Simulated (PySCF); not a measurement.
# Po³⁺: fine-structure interval

Po³⁺ [Xe] 4f14 5d10 6s2 6p1 [6p1/2^1, M_J = 1/2] → Po³⁺ [Xe] 4f14 5d10 6s2 6p1 [6p3/2^1, M_J = 3/2], as a difference of total energies. Calculation: PySCF 2.14, in x2c-TZVPPall-2c (11s11p9d3f, 110 functions); the two-component X2C-1e Hamiltonian. Correlated levels: [Kr] 4d10 4f14 frozen; the 24 highest virtual spinors dropped. "Screened" scales the spin-orbit matrix elements by Boettger's factors to mimic the two-electron term; Breit and QED terms are absent.

| method | fine-structure interval (cm⁻¹) |
| --- | --- |
| GHF (screened spin-orbit) | 29198 |
| GMP2 (screened spin-orbit) | 27528 |
| GHF (bare spin-orbit) | 29953 |
